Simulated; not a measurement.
Reactions of H7NSiSn (`[SiH3][NH][SnH3]`).

Isolated molecules relaxed with PBE0-D4/def2-TZVP; ΔE leaves out vibrations. CBS: MP2 limit from def2 TZ/QZ plus the TZ coupled-cluster correction, frozen cores. This one scheme is used for every species. DFT in def2-TZVPP. def2 core potentials past Kr. For Br, In, Sc, Sn outer-core shells are correlated without core-valence functions, which leaves a few kJ/mol of doubt a bond. Scalar relativity is left out up to krypton. Each species was taken in one conformer, which may not be the lowest.

```json
{"reaction": "`[SiH3][NH][SnH3]` + `[NH2][Sc]([OH])[OH]` → `[NH2][Sc]([OH])[O][SiH3]` + `[NH2][SnH3]`", "ωB97M-V (kcal/mol)": "-12.7", "MP2/CBS(def2) (kcal/mol)": "-12.6", "CCSD(T)/CBS(def2) (kcal/mol)": "-13.1"}
{"reaction": "`[SiH3][NH][SnH3]` + CH₃NH₂ → `C[NH][SnH3]` + `N[SiH3]`", "ωB97M-V (kcal/mol)": "4.0", "MP2/CBS(def2) (kcal/mol)": "4.1", "CCSD(T)/CBS(def2) (kcal/mol)": "4.2"}
{"reaction": "`[SiH3][NH][SnH3]` + `NN` → `NN[SiH3]` + `[NH2][SnH3]`", "ωB97M-V (kcal/mol)": "3.8", "MP2/CBS(def2) (kcal/mol)": "4.9", "CCSD(T)/CBS(def2) (kcal/mol)": "4.9"}
{"reaction": "`[SiH3][NH][SnH3]` + `[OH][InH][Br]` → `[SiH3][O][InH][Br]` + `[NH2][SnH3]`", "ωB97M-V (kcal/mol)": "-11.9", "MP2/CBS(def2) (kcal/mol)": "-11.6", "CCSD(T)/CBS(def2) (kcal/mol)": "-11.8"}
{"reaction": "`[SiH3][NH][SnH3]` + `O=CO` → `O=C[O][SnH3]` + `N[SiH3]`", "ωB97M-V (kcal/mol)": "-10.4", "MP2/CBS(def2) (kcal/mol)": "-9.9", "CCSD(T)/CBS(def2) (kcal/mol)": "-10.1"}
{"reaction": "`[SiH3][NH][SnH3]` + `CC=O` → `C[C](=O)[SnH3]` + `N[SiH3]`", "ωB97M-V (kcal/mol)": "6.9", "MP2/CBS(def2) (kcal/mol)": "8.3", "CCSD(T)/CBS(def2) (kcal/mol)": "7.8"}
{"reaction": "`[SiH3][NH][SnH3]` + `CCCO` → `CC([SiH3])CO` + `[NH2][SnH3]`", "ωB97M-V (kcal/mol)": "15.9", "MP2/CBS(def2) (kcal/mol)": "16.9", "CCSD(T)/CBS(def2) (kcal/mol)": "16.7"}
{"reaction": "`[SiH3][NH][SnH3]` + CH₃OH → `C[O][SnH3]` + `N[SiH3]`", "ωB97M-V (kcal/mol)": "-2.4", "MP2/CBS(def2) (kcal/mol)": "-1.8", "CCSD(T)/CBS(def2) (kcal/mol)": "-1.9"}
{"reaction": "`[SiH3][NH][SnH3]` + `O[SiH2][SiH3]` → `[SiH3][SiH2][O][SnH3]` + `N[SiH3]`", "ωB97M-V (kcal/mol)": "-7.9", "MP2/CBS(def2) (kcal/mol)": "-7.6", "CCSD(T)/CBS(def2) (kcal/mol)": "-7.9"}
{"reaction": "`[SiH3][NH][SnH3]` + `OBF` → `FBO[SiH3]` + `[NH2][SnH3]`", "ωB97M-V (kcal/mol)": "-6.3", "MP2/CBS(def2) (kcal/mol)": "-5.7", "CCSD(T)/CBS(def2) (kcal/mol)": "-6.0"}
```

Largest T1 diagnostic: 0.017, for `O=C[O][SnH3]`.

Wall times of runs on species here (5 to 15 atoms): PBE0-D4/def2-TZVPP single point (23 runs), 0.6 to 4.9 s each on 2 to 4 threads, plus one NVIDIA H100 GPU for one of the runs; wB97M-V/def2-TZVPP single point (23 runs), 2.3 to 20 s each on 2 to 4 threads, plus one NVIDIA H100 GPU for one of the runs; PBE0-D4/def2-TZVP relaxation (23 runs), 4 s to 2 min each on 2 to 4 threads, plus one NVIDIA H100 GPU for one of the runs; PBE0-D4/def2-TZVP vibrational analysis (20 runs), 9 s to 3.2 min each on 2 to 4 threads, plus one NVIDIA H100 GPU for one of the runs. They ran on various AMD EPYC and Arm Neoverse processors (where recorded). Some hosts and some GPUs were shared, and the program was a development build.
